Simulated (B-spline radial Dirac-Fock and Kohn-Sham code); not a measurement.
# X-ray scattering factor of Os⁴⁺

System: Os⁴⁺ in the configuration 1s2 2s2 2p6 3s2 3p6 3d10 4s2 4p6 4d10 4f14 5s2 5p6 5d4.

Level of theory: Dirac-Fock densities; a radial atomic solver. f₀ is the Fourier transform of the spherical electron density, S the Waller-Hartree incoherent function, and s = sin θ/λ. The electron scattering factor follows from the Mott-Bethe formula f_e = 0.023934 Å⁻¹·(Z − f₀)/s².

| s (Å⁻¹) | f₀ | S | f_e (Å) | tabulated f₀ |
| --- | --- | --- | --- | --- |
| 0 | 72.000 | 0.000 | – | 71.998 |
| 0.05 | 71.407 | 0.600 | 43.969 | 71.404 |
| 0.07 | 70.852 | 1.144 | 25.144 | 70.848 |
| 0.08 | 70.512 | 1.469 | 20.523 | 70.507 |
| 0.1 | 69.716 | 2.209 | 15.040 | 69.709 |
| 0.12 | 68.781 | 3.041 | 11.999 | 68.771 |
| 0.14 | 67.725 | 3.936 | 10.105 | 67.712 |
| 0.17 | 65.959 | 5.346 | 8.316 | 65.942 |
| 0.21 | 63.367 | 7.255 | 6.856 | 63.346 |
| 0.26 | 59.942 | 9.591 | 5.685 | 59.917 |
| 0.31 | 56.510 | 11.838 | 4.854 | 56.483 |
| 0.38 | 51.943 | 14.849 | 3.987 | 51.908 |
| 0.46 | 47.241 | 18.099 | 3.253 | 47.188 |
| 0.56 | 42.158 | 21.793 | 2.583 | 42.084 |
| 0.68 | 37.011 | 25.599 | 2.018 | 36.947 |
| 0.83 | 31.656 | 29.580 | 1.541 | 31.630 |
| 1.01 | 26.473 | 33.687 | 1.162 | 26.475 |
| 1.22 | 21.945 | 37.898 | 0.869 | 21.975 |
| 1.49 | 18.124 | 42.637 | 0.624 | 18.178 |
| 1.81 | 15.414 | 47.387 | 0.443 | 15.426 |
| 2.2 | 13.123 | 51.840 | 0.311 | 13.066 |
| 2.67 | 10.680 | 55.610 | 0.219 | 10.675 |
| 3.25 | 8.132 | 58.847 | 0.154 | 8.240 |

Tabulated f₀: the analytical fit of Waasmaier and Kirfel, Acta Cryst. A51, 416 (1995). These are calculations too.

f₀ starts at the number of electrons, 72, and has fallen to half at s ≈ 0.71 Å⁻¹. The sum of ⟨r²⟩ over the electrons is 32.59 bohr². For an ion f_e diverges as s goes to zero, because of the net charge.
